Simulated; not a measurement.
Reactions of `CN(C)[Si]Br`.

Calculated with an electronic-structure code (gas phase, PBE0-D4/def2-TZVP geometries, no zero-point term in ΔE). CBS: MP2 limit from def2 TZ/QZ plus the TZ coupled-cluster correction, frozen cores. This one scheme is used for every species. Elements past krypton have def2 core potentials. For Br, Cd, Ga, In, W outer-core shells are correlated without core-valence functions, which leaves a few kJ/mol of doubt a bond. Scalar relativity is left out up to krypton. Each species was taken in one conformer, which may not be the lowest.

| reaction | CCSD(T)/CBS(def2) (kcal/mol) |
| --- | --- |
| `CN(C)[Si]Br` + `[CH3][Cd][SH]` → `C[Si]Br` + `C[N](C)[Cd][SH]` | 33.6 |
| `CN(C)[Si]Br` + CH₄ → `C[Si]Br` + `CNC` | 33.3 |
| `CN(C)[Si]Br` + HBr → `Br[Si]Br` + `CNC` | ? |
| `CN(C)[Si]Br` + `N=C(O)O` → `CN(C)[Si]O` + `N=C(O)Br` | 14.6 |
| `CN(C)[Si]Br` + `[CH3][AlH][CH2]F` → `C[Si]N(C)C` + `F[CH2][AlH][Br]` | ? |
| `CN(C)[Si]Br` + H₂ → `[SiH]Br` + `CNC` | 29.8 |
| `CN(C)[Si]Br` + `[SiH3]N[SiH3]` → `[SiH3]N([SiH3])[Si]Br` + `CNC` | 2.3 |
| `CN(C)[Si]Br` + `C[N](C)[Ga]([NH2])[NH2]` → `CN(C)[Si]N(C)C` + `[NH2][Ga]([NH2])[Br]` | -10.6 |
| `CN(C)[Si]Br` + `[OH][In]([F])[Br]` → `CN(C)[Si]F` + `[OH][In]([Br])[Br]` | ? |
| `CN(C)[Si]Br` + `[O]=[W](=[O])([F])[F]` → `F[Si]Br` + `C[N](C)[W](=[O])(=[O])[F]` | -7.9 |

(1) Fill in the missing values. (Best estimate.)

Largest T1 diagnostic: 0.023, for `[O]=[W](=[O])([F])[F]`.

Answers

(1) Computed: `CN(C)[Si]Br` + HBr → `Br[Si]Br` + `CNC`: 0.0 kcal/mol; `CN(C)[Si]Br` + `[CH3][AlH][CH2]F` → `C[Si]N(C)C` + `F[CH2][AlH][Br]`: -5.3 kcal/mol; `CN(C)[Si]Br` + `[OH][In]([F])[Br]` → `CN(C)[Si]F` + `[OH][In]([Br])[Br]`: -28.0 kcal/mol.

Wall-clock times of runs on species here (2 to 19 atoms): PBE0-D4/def2-TZVP relaxation (27 runs), 0.15 to 69 s each on 2 to 4 threads, plus one NVIDIA H100 GPU for 5 of the runs; PBE0-D4/def2-TZVP vibrational analysis (25 runs), 0.15 s to 4.1 min each on 2 to 4 threads, plus one NVIDIA H100 GPU for 3 of the runs. They ran on various AMD EPYC, Arm Neoverse and Intel Xeon processors (where recorded). Some hosts and some GPUs were shared with other jobs. The program was a development build.
